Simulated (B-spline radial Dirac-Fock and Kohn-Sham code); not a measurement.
# Elastic scattering of 1.2 keV electrons by the Ts atom

Calculated with a radial B-spline solver, using relativistic (Dirac) partial waves in the static field of the Dirac-Fock atom with Furness-McCarthy exchange, without polarisation or absorption potentials.

| θ (°) | dσ/dΩ (a₀²/sr) | Sherman function |
| --- | --- | --- |
| 0 | 260 | 0.000 |
| 0.5 | 257 | 0.000 |
| 1 | 249 | 0.000 |
| 2 | 219 | 0.000 |
| 4 | 139 | 0.000 |
| 8 | 38.4 | 0.000 |
| 12 | 11.7 | 0.006 |
| 16 | 5.11 | 0.020 |
| 24 | 1.91 | 0.017 |
| 32 | 0.789 | -0.078 |
| 45 | 0.330 | -0.032 |
| 60 | 0.315 | 0.286 |
| 75 | 0.0205 | -0.477 |
| 90 | 0.277 | -0.149 |
| 105 | 0.173 | 0.044 |
| 120 | 0.0463 | -0.482 |
| 135 | 0.295 | -0.136 |
| 150 | 0.0181 | -0.241 |
| 165 | 0.498 | 0.014 |
| 180 | 1.27 | 0.000 |

The total elastic cross section is 12.6 a₀², the first transport cross section 2.61 a₀² and the second, weighted with (3/2) sin²θ, 2.89 a₀². The mean deflection is ⟨1 − cos θ⟩ = 0.206, and 9.7 % of the collisions scatter beyond 90°.

On this grid of angles the cross section has minima near 75°, 120°, 150°, from interference among the few low partial waves with large phase shifts.
